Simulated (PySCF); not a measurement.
Two species compared at the same levels of theory.

First species: C₅H₈O₂Si.
Numbering: `[CH3:1][C:2]#[C:3][C:4](=[O:5])[CH2:6][SiH2:7][OH:8]` (hydrogens: H9, H10, H11 on C1; H12, H13 on C6; H14, H15 on Si7; H16 on O8)

Cartesian coordinates in Å at the GFN2-xTB level; atoms count from 1:
```xyz
16
C5H8O2Si angstrom
C      3.462    0.722   -0.078
C      2.104    0.315   -0.332
C      0.966   -0.033   -0.518
C     -0.379   -0.447   -0.788
O     -0.936   -0.200   -1.847
C     -1.064   -1.124    0.339
Si    -2.462    0.083    0.904
O     -3.191    0.606   -0.436
H      4.121    0.286   -0.828
H      3.780    0.395    0.912
H      3.537    1.808   -0.138
H     -1.559   -2.022   -0.027
H     -0.377   -1.387    1.137
H     -3.440   -0.661    1.687
H     -1.843    1.191    1.633
H     -2.726    0.478   -1.273
```

Second species: C₅H₇F₃O.
Geometry (GFN2-xTB, Å), atoms numbered from 1 in this order:
```xyz
16
C5H7F3O angstrom
F      2.2167    0.6383    1.2683
C      1.5204    0.6996    0.1070
F      2.4453    0.6955   -0.8844
C      0.5978   -0.5107   -0.0200
C     -0.1890   -0.4658   -1.3445
O     -1.5503   -0.1911   -1.0168
C     -1.6394    0.2136    0.2853
F     -1.4637    1.5949    0.3671
C     -0.5029   -0.4658    1.0465
H      0.9919    1.6634    0.0769
H      1.2147   -1.4075    0.0556
H      0.1936    0.3125   -2.0126
H     -0.1711   -1.4232   -1.8695
H     -2.6493    0.0276    0.6634
H     -0.2138    0.0973    1.9310
H     -0.8084   -1.4696    1.3352
```

Levels: B3LYP/def2-SVPD for HOMO energy, LUMO energy, HOMO–LUMO gap and static isotropic polarisability; TDDFT B3LYP/def2-SVPD for lowest singlet excitation; TDA B3LYP/def2-SVPD for lowest triplet excitation (Tamm–Dancoff). Geometries: GFN2-xTB. Each structure is a single optimised conformer of the isolated species, non-relativistic unless stated. Electronic properties by PySCF.

The conformers computed, where there is a choice (atom-mapped SMILES and torsion angles):
- `[CH3:1][C:2]#[C:3][C:4](=[O:5])[CH2:6][SiH2:7][OH:8]`: C3–C4–C6–Si7 112°, C4–C6–Si7–O8 45°, H–O8–Si7–C6 -16°

The conformers of `FC(F)[C@@H]1CO[C@H](F)C1` aren't listed.

Values for the first species:

- HOMO energy: -7.60 eV
- LUMO energy: -2.05 eV
- HOMO–LUMO gap: 5.55 eV
- Lowest singlet excitation: 3.98 eV
- Lowest triplet excitation (Tamm–Dancoff): 3.51 eV
- Static isotropic polarisability: 95.2 au

**Question.** Estimate the same properties for the second species, and the change in each.

**Answer.** 
```tsv
property	first	second	second less first
HOMO energy	-7.60 eV	-8.47 eV	-0.87 eV
LUMO energy	-2.05 eV	0.16 eV	+2.21 eV
HOMO–LUMO gap	5.55 eV	8.63 eV	+3.08 eV
lowest singlet excitation	3.98 eV	7.66 eV	+3.68 eV
lowest triplet excitation (Tamm–Dancoff)	3.51 eV	7.55 eV	+4.04 eV
static isotropic polarisability	95.2 au	63.1 au	-32.1 au
```

On the first: The polarisability is 14.10 Å³ as a volume (1 au = 0.148185 Å³), or 1.40 au for each of the 68 electrons. The vertical singlet–triplet gap S1 − T1 is 0.47 eV (TDDFT singlet less Tamm–Dancoff triplet; S1: HOMO→LUMO, weight 0.97; T1: HOMO→LUMO, weight 0.96).

On the second: The vertical singlet–triplet gap S1 − T1 is 0.11 eV (TDDFT singlet less Tamm–Dancoff triplet; S1: HOMO→LUMO, weight 0.98; T1: HOMO→LUMO, weight 0.95). The principal polarisabilities are 58.1, 63.3 and 67.8 au; their mean is the isotropic value.

Of two timed runs behind this (TDDFT B3LYP/def2-SVPD; inputs of 16 atoms), the shorter took 63 s of wall time and the longer 1.9 min, on one thread of Arm Neoverse N1 or Arm Neoverse V1. The hosts were shared, so the times are rough.
